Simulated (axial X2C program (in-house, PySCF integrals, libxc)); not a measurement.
## Spin–orbit effects down a group: homonuclear dimers, PBE0

Computed with an in-house all-electron X2C program for linear molecules (integrals from PySCF), spin-free (one-electron X2C) or two-component (2c: spin–orbit coupling with atomic mean-field Coulomb and Gaunt terms, which also bring small scalar terms), in Dyall basis sets with cores contracted in-house; open shells are unrestricted.

Basis sets: At dyall-cv3z, Br dyall-cv3z, F dyall-av3z, I dyall-cv3z.

```json
{"molecule": "F₂", "spin-free state": "M_S = 0, Λ = 0", "Re (Å)": "1.376", "ωe (cm⁻¹)": "1099.0", "De (eV)": "1.53", "2c state": "Ω = 0", "Re 2c (Å)": "1.376", "ωe 2c (cm⁻¹)": "1098.8", "De 2c (eV)": "1.53"}
{"molecule": "Br₂", "spin-free state": "M_S = 0, Λ = 0", "Re (Å)": "2.277", "ωe (cm⁻¹)": "336.5", "De (eV)": "2.25", "2c state": "Ω = 0", "Re 2c (Å)": "2.281", "ωe 2c (cm⁻¹)": "333.3", "De 2c (eV)": "2.06"}
{"molecule": "I₂", "spin-free state": "M_S = 0, Λ = 0", "Re (Å)": "2.656", "ωe (cm⁻¹)": "227.5", "De (eV)": "2.04", "2c state": "Ω = 0", "Re 2c (Å)": "2.674", "ωe 2c (cm⁻¹)": "217.3", "De 2c (eV)": "1.57"}
{"molecule": "At₂", "spin-free state": "M_S = 0, Λ = 0", "Re (Å)": "2.833", "ωe (cm⁻¹)": "163.5", "De (eV)": "1.85", "2c state": "Ω = 0", "Re 2c (Å)": "2.979", "ωe 2c (cm⁻¹)": "120.6", "De 2c (eV)": "0.81"}
```

**Question.** Work out the shifts from the spin-free to the two-component result.

**Answer.** 

| molecule | 2c state | ΔRe (Å) | Δωe (cm⁻¹) | ΔDe (eV) |
| --- | --- | --- | --- | --- |
| F₂ | Ω = 0 | 0.000 | -0.2 | 0.00 |
| Br₂ | Ω = 0 | 0.004 | -3.2 | -0.19 |
| I₂ | Ω = 0 | 0.018 | -10.2 | -0.47 |
| At₂ | Ω = 0 | 0.146 | -42.9 | -1.04 |

Shifts of one unit in the last digit are rounding.

Each entry is the lowest single determinant of a limited PBE0 search at one distance. De goes to single-determinant-based atoms at the same level (for ions the charge split of lowest energy) and is withheld (n/a) where an atom does not fit its ground term or J level. Main or longest-lived isotopes. Some light 2c atoms are not at their ground J level, so De misses part of their lowering (0.04 eV or less). The functionals have no current term, which raises determinants with orbital currents.

Timing: 8 timed runs behind this (inputs of 2 atoms) needed 1.4 to 9.1 s of wall time each (median 4.2 s), on 1 to 2 threads of AMD EPYC 9R45 (Zen 5) or Arm Neoverse V1 (where recorded). Some hosts were shared, so the times are rough.
